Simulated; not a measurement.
The numbers below are computed, except where a source is named.
Species: Sg III. Configuration: [Rn] 5f14 6d3 7s1. Code: a radial shooting solver on a logarithmic mesh with Libxc functionals. Model: Dirac Kohn-Sham, exchange-only PBE, spin-unpolarised, spherical densities, finite nucleus; open shells fill j = l - 1/2 first; Fermi nuclear charge, rms radius 5.97 fm (estimated from 0.836 A^(1/3) + 0.57 fm).

Spin-orbit splittings of the eigenvalues, e(l+1/2) - e(l-1/2), with zeta = 2 splitting/(2l+1) and mean radii in bohr:

shell,occ.,splitting (eV),zeta (eV),<r> j=l-1/2,<r> j=l+1/2
2p,6,7971,5314,0.03523,0.04757
3p,6,1903,1268,0.1093,0.1313
3d,10,346.9,138.8,0.1122,0.1184
4p,6,529.8,353.2,0.2488,0.2898
4d,10,90.30,36.12,0.2820,0.2934
4f,14,25.91,7.404,0.2738,0.2791
5p,6,144.5,96.32,0.5180,0.6018
5d,10,20.99,8.396,0.6470,0.6741
5f,14,3.699,1.057,0.8530,0.8770
6p,6,25.11,16.74,1.182,1.439
6d,3,1.660,0.6641,2.031,2.165
7p,0,2.758,1.839,3.236,3.851

Cost: the calculation behind this took 0.21 s on one thread (processor not recorded).
